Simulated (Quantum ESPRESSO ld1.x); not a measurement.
Results of a calculation; reference values are marked as such.
Rn III, configuration [Hg] 6p3 5f1 (not the ground configuration). Code: ld1.x of Quantum ESPRESSO 7.5. Model: Dirac Kohn-Sham, PBE, spin-unpolarised, spherical densities, point nucleus; open shells are shared between the two j in proportion to 2j + 1.

Radial electron density D(r) = 4 pi r^2 rho(r):

r (bohr),D(r) (e/bohr)
0.001512,28.39
0.002082,42.32
0.002867,60.78
0.003917,82.41
0.005395,105.3
0.007429,123.1
0.01023,129.0
0.01398,122.1
0.01925,113.7
0.02651,123.7
0.0365,152.3
0.04987,162.4
0.06868,138.4
0.09458,135.7
0.1302,156.1
0.1779,119.0
0.245,92.62
0.3374,107.7
0.4647,67.39
0.6349,35.04
0.8743,27.12
1.204,14.42
1.658,6.506
2.265,3.095
3.119,0.9808
4.296,0.2290
5.916,0.06020
8.082,0.01084
11.13,0.0005861

D(r) has 4 maxima, at r = 0.00991, 0.0464, 0.129, 0.327 bohr, and minima at 0.0199, 0.0819, 0.232 bohr, inside which lie 2.05, 10.96, 30.08 electrons.

Cost: the calculation behind this took 0.99 s (wall time) on one thread (processor not recorded).
